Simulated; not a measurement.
A nudged elastic band was laid between two geometries of CH4 + H2Sn (8 atoms, charge 0, multiplicity 1).

Theory: RKS PBE-D4/def2-SVP.

| Quantity | Value |
| --- | --- |
| movable images | 9 |
| climbing image | yes |
| spring | 5.0 eV/Å² |
| optimiser | quadratic models (default) |
| start path | through a guess of the saddle point |
| force threshold | 0.03 eV/Å |
| iteration limit | 60 |
| end points | relaxed |

First end point:

```xyz
8
Properties=species:S:1:pos:R:3
Sn -1.142 1.532 0.713
H 1.032 0.624 -0.338
C 0.939 -0.483 -0.435
H -0.022 -0.867 -0.034
H -2.208 0.657 -0.447
H -1.375 0.212 1.917
H 1.770 -0.940 0.132
H 1.005 -0.735 -1.509
```

Last end point:

```xyz
8
Properties=species:S:1:pos:R:3
Sn -1.031 1.129 0.545
H 0.734 -2.237 -0.564
C 0.716 0.578 -0.213
H 0.889 -2.978 -0.712
H -2.414 1.419 -0.431
H -1.371 1.067 2.228
H 1.581 0.396 0.443
H 0.898 0.625 -1.297
```

Q: What changes between the two ends?

A: Bonds broken: H2–C3, C3–H4. Bonds formed: Sn1–C3, H2–H4. CH4 + H2Sn becomes CH4Sn + H2.

Q: What energy profile does the band end with?

A: The forces met the threshold. The highest image is number 7 of 0 to 10, 2.85 eV above the first end and 0.65 eV above the last; the last end lies 2.20 eV above the first. The profile has 2 maxima (images 2, 7) with wells between them (image 4): this band takes more than one step, which may be the mechanism or a detour left from its start path. Neighbouring images differ by up to 2.2 eV, so the band resolves the path poorly. A vibrational analysis at the climbing image gives one clearly imaginary mode, 798i cm⁻¹: a first-order saddle point. The orbitals stay closed-shell, which can raise the energy where a bond breaks towards radicals; this wasn't checked here.

| image | path coordinate (Å) | energy (eV) | H2–C3 (Å) | C3–H4 (Å) | Sn1–C3 (Å) |
| --- | --- | --- | --- | --- | --- |
| 0 | 0.00 | 0.00 | 1.11 | 1.11 | 3.11 |
| 1 | 0.71 | 0.01 | 1.12 | 1.11 | 3.16 |
| 2 | 1.42 | 0.03 | 1.12 | 1.10 | 3.19 |
| 3 | 2.14 | 0.01 | 1.11 | 1.10 | 3.14 |
| 4 | 2.85 | 0.00 | 1.11 | 1.11 | 3.10 |
| 5 | 3.56 | 0.00 | 1.11 | 1.11 | 3.07 |
| 6 | 4.27 | 0.60 | 1.10 | 1.16 | 2.72 |
| 7 | 4.98 | 2.85 | 1.26 | 1.81 | 2.20 |
| 8 | 5.69 | 2.49 | 1.79 | 2.45 | 2.03 |
| 9 | 6.39 | 2.25 | 2.30 | 3.03 | 1.99 |
| 10 | 7.09 | 2.20 | 2.84 | 3.60 | 1.98 |

Q: What is the geometry of the highest image?

A: 
```xyz
8
Properties=species:S:1:pos:R:3
Sn -0.743 1.402 0.469
H 0.143 -1.198 -0.207
C 0.702 -0.072 -0.286
H 0.757 -1.864 -0.533
H -2.207 1.070 -0.464
H -1.217 0.755 2.045
H 1.616 -0.152 0.332
H 0.950 0.060 -1.356
```

The band took 15 iterations and about 4 core-minutes.

The run took 3.5 min on 1 thread of Arm Neoverse V2, with other jobs on the host, peak memory 0.12 GiB.
